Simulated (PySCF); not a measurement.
The numbers are results of PySCF with PBE-D3(BJ)/def2-TZVP // PBE0-D3(BJ)/def2-SVP, not measurements. Isolated molecules, 0 K electronic values unless said otherwise. Excitations are Tamm–Dancoff values on a coarser integration grid. The basis has no diffuse functions, so Rydberg states are missing or too high.

Reference species (SMILES): `c12ccccc1occ2` (neutral, multiplicity 1).

The brightest of the four lowest singlets (TDA) is 6.09 eV and the HOMO is -5.55 eV. The T1 excitation (TDA) is 3.50 eV.

After one change: the brightest of the four lowest singlets (TDA) falls by 1.83 eV; the HOMO drops by 0.13 eV; the T1 excitation (TDA) drops by 0.47 eV.

Q: What was changed between the two runs? The new species is one of these.
A) `[CH]1=Cc2cccc[c]2[SnH2]1`
B) `CC1(C)C=Cc2ccccc21`
C) `C1=Cc2ccccc2C1`
D) `C=C1C=Cc2ccccc21`

A: A, `[CH]1=Cc2cccc[c]2[SnH2]1`
